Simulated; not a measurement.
Reactions of `S[SiH2]C1=CC1`.

Program: an electronic-structure code. Geometries: PBE0-D4/def2-TZVP. ΔE: electronic, gas phase. CCSD(T)/CBS is the MP2 limit (def2-TZVPP, def2-QZVPP) plus CCSD(T) − MP2 in def2-TZVPP, frozen cores. This one scheme is used for every species. def2 core potentials past Kr. For Sn, Te outer-core shells are correlated without core-valence functions, which leaves a few kJ/mol of doubt a bond. Each species was taken in one conformer, which may not be the lowest.

```csv
reaction,CCSD(T)/CBS(def2) (eV)
`S[SiH2]C1=CC1` + `[SiH3]S` → `[SiH3]S[SiH2]S` + `C1=CC1`,-0.41
`S[SiH2]C1=CC1` → `C=C([SiH3])C=S`,-0.14
`S[SiH2]C1=CC1` → `C=C1C[SiH2]S1`,-1.37
`S[SiH2]C1=CC1` → `SC1=CC1` + `[SiH2]`,?
`S[SiH2]C1=CC1` + H₂Te → `S[SiH2][TeH]` + `C1=CC1`,-0.36
`S[SiH2]C1=CC1` → `C=CC([SiH3])=S`,-0.12
`S[SiH2]C1=CC1` + `[CH3][SnH3]` → `[CH3][SnH2][SiH2]S` + `C1=CC1`,-0.02
`S[SiH2]C1=CC1` + CH₃OH → `COC1=CC1` + `[SiH3]S`,?
```

(1) Fill in the missing values. (Estimate.)

Largest T1 diagnostic: 0.017, for `C=CC([SiH3])=S`.

Answers

(1) The program gave: `S[SiH2]C1=CC1` → `SC1=CC1` + `[SiH2]`: +3.62 eV; `S[SiH2]C1=CC1` + CH₃OH → `COC1=CC1` + `[SiH3]S`: +0.83 eV.

Wall-clock times of runs on species here (3 to 12 atoms): PBE0-D4/def2-TZVPP single point (15 runs), 0.25 to 4.9 s each; CCSD(T)/def2-TZVPP single point (15 runs), 0.35 s to 4 min each. They ran on 2 to 4 threads of various AMD EPYC, Arm Neoverse and Intel Xeon processors (where recorded). Some hosts were shared, so the times are rough. The program was a development build.
